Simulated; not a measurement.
An input meant for C2H6IIn⁺, that is InMe2I with one electron fewer (charge 1, doublet).

```yaml
crystal:
  periodic: [false, false, false]
  atoms:
    - {symbol: In, position_ang: [-0.239147, -0.408219, -0.002110]}
    - {symbol: C, position_ang: [1.892963, -0.703623, -0.001599]}
    - {symbol: H, position_ang: [2.325910, -0.304163, 0.928025]}
    - {symbol: H, position_ang: [2.350009, -0.175878, -0.852013]}
    - {symbol: H, position_ang: [2.110451, -1.777286, -0.073786]}
    - {symbol: C, position_ang: [-1.539303, 1.307210, 0.004590]}
    - {symbol: H, position_ang: [-2.582403, 0.971728, 0.072888]}
    - {symbol: H, position_ang: [-1.400331, 1.884075, -0.922308]}
    - {symbol: H, position_ang: [-1.304389, 1.960364, 0.858293]}
    - {symbol: I, position_ang: [-1.613761, -2.754207, -0.011989]}
basis:
  gaussian: {orbitals: def2-SVP, nuclear_model: gaussian}
total_charge: 1
magnetization: {spin_polarized: true, initial_magnetization: 1}
hamiltonian: {xc: {name: RPBE}, dispersion: d4}
smearing: {width: 0.1}
```

```sh
$ dft run in.yaml --threads 4 --pin off --events-out ev --progress --plain --max-ram 3916MiB
```

Task: Predict how the program answers.

Result: The program refused the input. The input holds a key that doesn't belong there.
```
Error: YAML parse error: error: line 19 column 1: unknown field `smearing`, expected one of crystal, accuracy, basis, kpoints, hamiltonian, magnetization, projection, total_charge, correlation, batch, efield, external_charges, scf, relax, neb, saddle, md, ramp, phonons, dielectric, real_time, elastic, magnetic_configurations, gw, evaluate, workflow, output, checkpoint, execution
17 | magnetization: {spin_polarized: true, initial_magnetization: 1}
18 | hamiltonian: {xc: {name: RPBE}, dispersion: d4}
19 | smearing: {width: 0.1}
```

The run behind this (10 atoms in its input) lasted 0.05 s of wall time on 4 threads of Arm Neoverse V1. The host was shared, so the time is rough. The program was a development build.
